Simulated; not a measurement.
Reactions of `C[O][In]([F])[SH]`.

Isolated molecules relaxed with PBE0-D4/def2-TZVP; ΔE leaves out vibrations. CCSD(T)/CBS is the MP2 limit (def2-TZVPP, def2-QZVPP) plus CCSD(T) − MP2 in def2-TZVPP, frozen cores. This one scheme is used for every species. Elements past krypton have def2 core potentials. For Br, Ge, In outer-core shells are correlated without core-valence functions, which leaves a few kJ/mol of doubt a bond. Scalar relativity is left out up to krypton. Each species was taken in one conformer, which may not be the lowest.

Q: Order these by ΔE at CCSD(T)/CBS, lowest first. (An estimate is asked.)
A. `C[O][In]([F])[SH]` + `OB(Br)O[SiH3]` → `[F][In]([SH])[O][SiH3]` + `COB(O)Br`
B. `C[O][In]([F])[SH]` + H₂S → `[F][In]([SH])[SH]` + CH₃OH
C. `C[O][In]([F])[SH]` + `COCF` → `CCOCF` + `[OH][In]([F])[SH]`
D. `C[O][In]([F])[SH]` + `O[SiH](F)[S][GeH3]` → `C[O][In]([OH])[SH]` + `F[SiH](F)[S][GeH3]`

A: C (-18.4 kcal/mol), B (-16.4 kcal/mol), A (-4.9 kcal/mol), D (-2.2 kcal/mol).

Largest T1 diagnostic: 0.016, for `C[O][In]([F])[SH]`.

Wall-clock times of runs on species here: PBE0-D4/def2-TZVP vibrational analysis (10 runs), 2.9 s to 4.4 min each. They ran on 2 to 4 threads of various AMD EPYC, Arm Neoverse and Intel Xeon processors (where recorded), plus one NVIDIA H100 GPU for one of the runs. Some shared hosts and GPUs; development build.
